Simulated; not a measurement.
`CC(C)[NH][InH][Cl]` and `CC(C)[NH][InH][F]` differ in one atom or group.

PBE0-D4/def2-TZVP geometries, multiplicity 1. Each molecule was computed in one conformer, which needn't be the lowest.

Elements past krypton have def2 core potentials.

```tsv
property	`CC(C)[NH][InH][Cl]`
HOMO energy (B3LYP/def2-TZVPP) / eV	-6.56
HOMO energy (PBE/def2-TZVPP) / eV	-5.53
LUMO energy (PBE/def2-TZVPP) / eV	-1.79
HOMO–LUMO gap (PBE0/def2-TZVPP) / eV	5.65
size of the dipole moment (PBE/def2-TZVPP) / D	3.47
HOMO–LUMO gap (PBE/def2-TZVPP) / eV	3.74
```

Q: Give the same properties after the change, and the shifts. (Estimate.)

A: Computed: 
```csv
property,`CC(C)[NH][InH][F]`,shift
HOMO energy (B3LYP/def2-TZVPP) / eV,-6.56,0.00
HOMO energy (PBE/def2-TZVPP) / eV,-5.50,0.03
LUMO energy (PBE/def2-TZVPP) / eV,-1.68,0.11
HOMO–LUMO gap (PBE0/def2-TZVPP) / eV,5.75,0.10
size of the dipole moment (PBE/def2-TZVPP) / D,3.50,0.03
HOMO–LUMO gap (PBE/def2-TZVPP) / eV,3.82,0.08
```

Dipoles are sizes alone; their direction can turn.

B3LYP here is the variant with VWN-RPA as its local correlation; programs differ in this.

Positive LUMOs are unbound, so they and the gaps depend on the basis.

Wall-clock times of runs on species here (15 atoms): PBE0-D4/def2-TZVPP single point (2 runs), 4.5 to 12 s each; PBE0-D4/def2-TZVP relaxation (2 runs), 58 to 61 s each. They ran on one NVIDIA H100 GPU, with 2 threads of AMD EPYC 7R13. The hosts and some GPUs were shared with other jobs. The program was a development build.
